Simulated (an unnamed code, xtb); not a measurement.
**A geometry optimisation of CHClFGe with r2SCAN-D4/def2-SVP**

The starting geometry of this gas-phase doublet has its atoms placed at random.

```xyz
5

C     1.8728   -0.2192   -0.1517
Cl   -1.4685   -1.1928    0.2265
F    -0.5088   -0.4984    1.1821
Ge    0.2759    1.1860   -0.2900
H     0.2230   -0.8651    1.0559
```

**Question.** Guess where an optimisation with r2SCAN-D4/def2-SVP ends from this start.

**Answer.** It ends as a structure given below by its coordinates. Contacts that open: Cl2–F3 (1.52 → 3.12 Å), F3–H5 (0.83 → 2.00 Å). Contacts that close: C1–F3 (2.74 → 1.32 Å), C1–H5 (2.14 → 1.11 Å), Cl2–Ge4 (2.99 → 2.21 Å).

The energy falls by 13.17 eV over 23 steps:

```csv
step,E − E(last) (eV)
1,13.165
3,7.295
6,5.586
8,5.118
11,4.408
13,3.788
16,0.489
18,0.024
21,0.000
23,0.000
```

Final geometry (Å):

```xyz
5

C     0.6414   -0.3995    0.8516
Cl   -1.8907   -0.2019   -0.8820
F    -0.1989   -1.1178    1.5760
Ge    0.2053    0.4831   -0.8543
H     1.6374   -0.3534    1.3314
```

From the same start GFN2-xTB ends elsewhere, differing in C1–Cl2 (1.69 against 3.07 Å here), C1–F3 (2.70 against 1.32 Å here), Cl2–Ge4 (3.21 against 2.21 Å here), F3–Ge4 (1.82 against 2.94 Å here).

From so rough a start the end depends on the optimiser's path, so another program may land elsewhere. No frequencies were run, so the end isn't proven a minimum. Open shells are spin-unrestricted. Run with the unnamed code, 5.7 min on 1 thread of Arm Neoverse V1, on a shared host.
